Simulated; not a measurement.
Born–Oppenheimer molecular dynamics of C2H5BOS (10 atoms, charge 0, multiplicity 1). It starts at the highest image of a converged band. Of that band: The profile has 2 maxima (images 2, 5) with wells between them (image 3): this band takes more than one step, which may be the mechanism or a detour left from its start path. A structure lower than the last end lies on the path between it and the top, so the climb from that side starts below the end, which may itself be a saddle point or a shallow side well. Neighbouring images differ by up to 2.2 eV, so the band resolves the path poorly. A vibrational analysis at the climbing image gives one clearly imaginary mode, 1125i cm⁻¹: a first-order saddle point.

These are results of an electronic-structure code, RKS PBE0-D4/def2-SVP, not measurements.

```yaml
ensemble: NVE (velocity Verlet)
time_step: 0.5 fs
steps_asked: 200
starting_velocities_drawn_for: 300 K
seed: 7090
```

First frame:

```xyz
10
Properties=species:S:1:pos:R:3
O -2.043 0.573 0.182
C -0.397 -0.192 -0.579
C 0.453 -0.685 0.555
B 1.697 0.005 -0.121
S 0.697 1.075 -1.178
H -2.120 1.401 -0.315
H -1.689 -0.180 -0.637
H 0.198 -0.112 1.463
H 0.402 -1.759 0.791
H 2.885 -0.177 -0.159
```

(1) How far do the bonds stretch over the last three quarters of this one trajectory? (Pairs bonded in most of those frames.)

## Answers

(1) 
```json
{"bond": "O1–C2", "mean (Å)": "1.431", "spread (Å)": "0.130", "shortest": "1.18", "longest": "1.64"}
{"bond": "O1–H6", "mean (Å)": "0.971", "spread (Å)": "0.010", "shortest": "0.95", "longest": "0.99"}
{"bond": "C2–C3", "mean (Å)": "1.586", "spread (Å)": "0.101", "shortest": "1.41", "longest": "1.74"}
{"bond": "C2–S5", "mean (Å)": "1.881", "spread (Å)": "0.079", "shortest": "1.80", "longest": "2.06"}
{"bond": "C2–H7", "mean (Å)": "1.192", "spread (Å)": "0.133", "shortest": "0.93", "longest": "1.46"}
{"bond": "C3–B4", "mean (Å)": "1.575", "spread (Å)": "0.032", "shortest": "1.53", "longest": "1.69"}
{"bond": "C3–H8", "mean (Å)": "1.117", "spread (Å)": "0.049", "shortest": "1.03", "longest": "1.19"}
{"bond": "C3–H9", "mean (Å)": "1.107", "spread (Å)": "0.018", "shortest": "1.07", "longest": "1.15"}
{"bond": "B4–S5", "mean (Å)": "1.799", "spread (Å)": "0.078", "shortest": "1.67", "longest": "1.94"}
{"bond": "B4–H10", "mean (Å)": "1.208", "spread (Å)": "0.018", "shortest": "1.18", "longest": "1.24"}
```

Mean temperature of the second half: 1743 K. The conserved energy stayed within 1.6 meV per atom of its start (net change 0.21 meV per atom), so the integration is sound. The system heated up, since it started high on the potential surface and ran downhill. A run of 0.1 ps of so small a system gives no equilibrium averages. The orbitals stay closed-shell, which can raise the energy where a bond breaks towards radicals; this wasn't checked here.

The run took 6.6 min on 2 threads of Arm Neoverse V2, with other jobs on the host, peak memory 0.2 GiB.
